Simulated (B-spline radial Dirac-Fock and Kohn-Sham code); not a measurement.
Binding energies of Fm in different valence configurations

These are calculated numbers from a radial atomic solver; the model is ΔSCF Dirac-Fock with Breit, self-energy and vacuum polarisation, finite nucleus, configuration average. Correlation and solid-state effects are left out.

Reference: the tabulated ground configuration [Rn] 5f12 7s2, with 2s 27588.5 eV, 3p1/2 6789.1 eV, 4d3/2 1075.4 eV, 4d5/2 1008.8 eV, 5s 461.1 eV, 5d5/2 143.9 eV, Kα1 121052.9 eV, Kβ1 136504.2 eV, Lα1 16372.2 eV, Lβ2 19861.6 eV.

Shifts from the reference in eV.

```
    configuration  average energy      2s   3p1/2   4d3/2   4d5/2      5s   5d5/2    Kα1    Kβ1    Lα1    Lβ2
[Rn] 5f10 6d2 7s2          +11.87  +12.86  +13.68  +13.62  +13.61  +13.26  +11.38  -0.80  -1.66  -0.78  -0.72
    [Rn] 5f12 6d2           +6.41   -1.54   -1.49   -1.46   -1.47   -1.57   -1.60  +0.13  +0.09  -0.04  -0.05
[Rn] 5f11 6d1 7s2           +3.91   +6.40   +6.78   +6.77   +6.77   +6.63   +5.75  -0.38  -0.79  -0.37  -0.35
[Rn] 5f12 6d1 7s1           +2.99   -0.96   -0.93   -0.91   -0.91   -0.99   -0.98  +0.06  +0.04  -0.02  -0.03
[Rn] 5f11 7s2 7p1           +4.16   +9.56   +9.92   +9.88   +9.88   +9.77   +8.90  -0.47  -0.85  -0.34  -0.30
    [Rn] 5f13 7s1           +3.60   -7.25   -7.54   -7.54   -7.55   -7.57   -6.85  +0.39  +0.71  +0.29  +0.30
[Rn] 5f12 7s1 7p1           +2.24   +1.66   +1.67   +1.67   +1.67   +1.62   +1.67  -0.01   0.00   0.00   0.00
        [Rn] 5f14          +11.43  -13.04  -13.56  -13.60  -13.62  -13.68  -12.52  +0.71  +1.29  +0.53  +0.57
```
